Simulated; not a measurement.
Results of a calculation; reference values are marked as such.
Pa-, 92 electrons, occupied as [Rn] 5f2 6d2 7s2.

Level of theory: scalar-relativistic Kohn-Sham, r2SCAN, spin-polarised, spherical densities, finite nucleus; open shells are filled with parallel spins first (spin-orbit coupling, left out, can overturn this in heavy ions); meta-GGA in the generalised Kohn-Sham scheme; Fermi nuclear charge, rms radius 5.6995 fm; hard spherical wall at 5 bohr (a radial shooting solver on a logarithmic mesh with Libxc functionals).

Energy parts (eV):
| part | energy |
|---|---|
| total | -739964.28 |
| kinetic | 865445.94 |
| electron-nucleus | -1870173.10 |
| Hartree | 277378.30 |
| exchange-correlation | -12615.42 |

Orbitals (lengths in bohr, moments of r in powers of bohr; <r^-3> diverges for s and p1/2):
orbital  occ.  eigenvalue (eV)      <r>  <r^-3>
1s down     1        -113002.4  0.01388       -
1s up       1        -113002.4  0.01388       -
2s up       1        -21065.01  0.05826       -
2s down     1        -21064.97  0.05826       -
2p up       3        -17570.44  0.05413   45370
2p down     3        -17570.40  0.05413   45370
3s up       1        -5301.666   0.1502       -
3s down     1        -5301.461   0.1502       -
3p up       3        -4325.117   0.1542   10980
3p down     3        -4324.902   0.1542   10980
3d up       5        -3459.128   0.1403    1229
3d down     5        -3458.948   0.1403    1229
4s up       1        -1338.312   0.3258       -
4s down     1        -1338.184   0.3259       -
4p up       3        -1017.947   0.3502    2867
4p down     3        -1017.856   0.3502    2866
4d up       5        -688.1701   0.3641   292.0
4d down     5        -688.0598   0.3641   291.9
4f up       7        -337.4411   0.3624   64.62
4f down     7        -337.2371   0.3624   64.62
5s up       1        -284.5036   0.6845       -
5s down     1        -283.7842   0.6838       -
5p up       3        -186.6003   0.7694   656.9
5p down     3        -185.6156   0.7684   659.9
5d up       5         -80.9219   0.9083   54.28
5d down     5         -79.6459   0.9067   54.63
6s up       1         -33.1289    1.535       -
6s down     1         -31.5727    1.530       -
6p up       3         -10.2947    1.918   98.04
6p down     3          -8.4778    1.910   99.92
7s up       1           9.6770    3.047       -
6d up       2          10.1808    2.669   4.568
7s down     1          11.2184    3.085       -
5f up       2          11.2234    1.631   4.391
6d down     0          12.1407    2.693   4.498
5f down     0          13.0498    1.616   4.510
7p up       0          18.1724    3.122   48.78
7p down     0          19.4363    3.140   47.10
6f up       0          27.8828    3.011   2.001
6f down     0          29.5834    3.027   1.956
7d up       0          34.0994    2.937   7.872
7d down     0          35.7232    2.891   8.262

The highest occupied level is 5f up at 11.223 eV. The spin density at the nucleus is -8.83 e/bohr^3 (1s 0.18, 2s -1.28, 3s -4.50, 4s 7.28, 5s -22.66, 6s -8.73, 7s 20.86). Spin moment in Bohr magnetons: 4. The density falls to 0.001 e/bohr^3 at r = 4.54 bohr. The pressure on the wall is 57.2 GPa.

The calculation behind this took 0.37 s of wall time on one thread (processor not recorded).
